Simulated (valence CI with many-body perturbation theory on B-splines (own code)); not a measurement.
**Which ion has this spectrum?**

A relativistic CI+MBPT calculation for an atom or ion with 5 electrons gives these levels (eV):

| J | Parity | E | g |
| --- | --- | --- | --- |
| 1/2 | odd | 0 | 0.50 |
| 1/2 | even | 397 | 1.85 |
| 3/2 | odd | 15547 | 1.24 |
| 3/2 | even | 15719 | 1.55 |
| 5/2 | even | 15745 | 1.21 |
| 3/2 | even | 15918 | 0.90 |
| 1/2 | even | 15927 | 1.27 |
| 3/2 | odd | 16316 | 1.24 |
| 5/2 | even | 31325 | 1.35 |
| 1/2 | even | 31552 | 1.84 |
| 3/2 | even | 31556 | 1.11 |
| 3/2 | odd | 31741 | 1.38 |
| 5/2 | odd | 31747 | 1.09 |
| 1/2 | odd | 31879 | 0.50 |

The energies are calculated, and their last digits are not significant.

Which is it?
A. Mc110+
B. Og113+
C. Ts112+
D. Lv111+

B. Og113+, ground level (2s^2 2p1/2) J=1/2.

Time and hardware: the run behind this needed 2 min (wall time) on one thread of Arm Neoverse V1. The host was shared with other jobs, which can slow a run.
